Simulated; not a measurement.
System: C4H9O, charge 0, multiplicity 2. It need not be the lowest isomer of its formula. SMILES: CC(C)C[O]
Structure (B3LYP-D3(BJ)/def2-TZVP minimum search):
```
C
H 1 1.0955
C 1 1.5260 2 108.51
H 3 1.0902 1 110.84 2 62.44
H 3 1.0914 4 108.32 1 122.09
H 3 1.0942 4 108.07 5 116.47
C 1 1.5276 2 108.56 3 -121.99
H 7 1.0910 1 110.95 2 61.30
H 7 1.0925 8 107.79 1 122.56
H 7 1.0939 8 107.56 9 116.01
C 1 1.5318 2 106.59 3 119.49
O 11 1.3606 1 116.30 2 -59.19
H 11 1.1059 12 109.51 1 -127.93
H 11 1.1121 13 103.19 12 111.63
```
Charge 0, spin multiplicity 2.

Property: atomisation energy (electronic, to ground-state atoms); the coupled-cluster value holds the core correlation from cc-pwCVTZ, in kcal/mol. Correlated levels leave the core frozen unless marked. UHF or UKS for open shells. No spin-orbit coupling. Non-relativistic. CBS marks a two-point X^-3 extrapolation of the correlation energy; Hartree-Fock from the larger set.

Level to compare with: CCSD(T)/CBS(cc-pVTZ,cc-pVQZ) plus the core term, 1290.8 kcal/mol. It is a level with limits of its own, and the differences hold the functionals' basis error too.

### Question
Rank these functionals by how close they come to CCSD(T)/CBS(cc-pVTZ,cc-pVQZ), closest first: r2SCANh/def2-TZVPD; BHLYP/def2-TZVPD; wB97M-V/def2-TZVPD.

### Answer
wB97M-V/def2-TZVPD (range-separated hybrid meta-GGA with VV10, 1290.9 kcal/mol, difference 0.1), r2SCANh/def2-TZVPD (hybrid meta-GGA, 1286.9 kcal/mol, difference -3.9), BHLYP/def2-TZVPD (global hybrid, 1252.4 kcal/mol, difference -38.4)
